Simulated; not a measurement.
All-electron atom: Hs4+ in [Rn] 5f14 6d2 7s2 (not the ground configuration).

Calculated with a radial shooting solver on a logarithmic mesh with Libxc functionals: Dirac Kohn-Sham, exchange-only PBE, spin-unpolarised, spherical densities, finite nucleus; open shells fill j = l - 1/2 first; Fermi nuclear charge, rms radius 5.97 fm (estimated from 0.836 A^(1/3) + 0.57 fm).

Energy parts (hartree):
total: -42850.8418
kinetic: 58842.5396
electron-nucleus: -116347.9972
Hartree: 15298.8394
exchange: -644.2236

Orbitals (lengths in bohr, moments of r in powers of bohr):
orbital	occ.	eigenvalue (hartree)	<r^4>	small-component weight
1s1/2	2	-6376.773	7.873e-08	1.88e-01
2s1/2	2	-1274.070	9.692e-06	4.59e-02
2p1/2	2	-1239.209	5.156e-06	4.64e-02
2p3/2	4	-914.6349	0.00001385	3.59e-02
3s1/2	2	-338.8029	0.0003470	1.61e-02
3p1/2	2	-321.9493	0.0002824	1.61e-02
3p3/2	4	-244.1412	0.0005761	1.30e-02
3d3/2	4	-217.6918	0.0003494	1.29e-02
3d5/2	6	-203.7888	0.0004208	1.22e-02
4s1/2	2	-95.70988	0.006580	6.19e-03
4p1/2	2	-87.57463	0.006394	6.11e-03
4p3/2	4	-65.74211	0.01186	4.91e-03
4d3/2	4	-53.02692	0.01141	4.69e-03
4d5/2	6	-49.36603	0.01329	4.43e-03
4f5/2	6	-32.63827	0.01128	4.08e-03
4f7/2	8	-31.57835	0.01212	3.97e-03
5s1/2	2	-24.96184	0.09901	2.28e-03
5p1/2	2	-21.41143	0.1099	2.17e-03
5p3/2	4	-15.35825	0.2050	1.70e-03
5d3/2	4	-10.17840	0.2850	1.46e-03
5d5/2	6	-9.30481	0.3371	1.36e-03
5f5/2	6	-3.33000	0.9245	9.17e-04
5f7/2	8	-3.16395	1.027	8.78e-04
6s1/2	2	-5.49037	1.915	6.29e-04
6p1/2	2	-4.28688	2.653	5.41e-04
6p3/2	4	-3.12777	5.595	3.76e-04
6d3/2	2	-1.74761	15.81	2.27e-04
6d5/2	0	-1.64524	19.15	2.05e-04
6f5/2	0	-0.68652	216.5	5.59e-05
6f7/2	0	-0.68037	226.6	5.51e-05
7s1/2	2	-1.60011	46.66	1.37e-04
7p1/2	0	-1.28829	75.91	1.09e-04
7p3/2	0	-1.08277	138.0	8.40e-05
7d3/2	0	-0.72839	382.5	5.67e-05
7d5/2	0	-0.70598	429.4	5.46e-05

The highest occupied level is 7s1/2 at -43.541 eV. The configuration is held as typed, so some empty levels lie below it. The electron density at the nucleus is 2.46e+07 e/bohr^3.

Run time: the calculation behind this took 0.32 s (wall time) on one thread (processor not recorded).
